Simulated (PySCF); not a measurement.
## One molecule, a ladder of functionals, a line

Molecule: `[Ga@@H-]([C]#C)([NH3+])[F]`, C$_{2}$H$_{5}$FGaN.

Mapped SMILES: `[CH:1]#[C:2][Ga@H-:3]([NH3+:4])[F:5]`; H(Xn) means a hydrogen on atom n.

GIAO shieldings (ppm, equivalent atoms averaged) in PySCF 2.14 on the PBE0-D3(BJ)/def2-SVP geometry, basis pcSseg-2, gas phase, non-relativistic:

| functional | exact exchange (%) | σ(Ga3) | σ(F5) |
| --- | --- | --- | --- |
| BLYP | 0 | 1465.5 | 363.2 |
| BP86 | 0 | 1464.5 | 366.4 |
| PBE | 0 | 1471.4 | 365.4 |
| PBE0 | 25 | 1541.6 | 391.7 |
| mPW1PW91 | 25 | 1539.6 | 392.0 |
| BHandHLYP | 50 | 1599.4 | 408.6 |
| HF | 100 | 1719.1 | 435.6 |

(1) Fit each shielding as a line in the percentage of exact exchange.

(2) What does the line predict for B3LYP (20 %), and what does the run give?

## Answers

(1) σ(Ga3) = 1470.8 + 2.53 x (rms 5.1 ppm); σ(F5) = 368.4 + 0.72 x (rms 4.5 ppm). The functionals also differ in their semilocal parts, which the line can't hold; Hartree–Fock has no correlation at all.

(2) σ(Ga3): 1521.4 predicted, 1520.6 computed; σ(F5): 382.8 predicted, 385.1 computed ppm.

Timing: 8 timed runs behind this (inputs of 10 atoms) took 25 to 57 s of wall time each (median 47 s), on one thread of Arm Neoverse V1. Among them: HF/pcSseg-2 NMR shielding, 25 s; BP86/pcSseg-2 NMR shielding, 57 s. This isn't a like-for-like benchmark. The hosts were shared, so the times are rough.
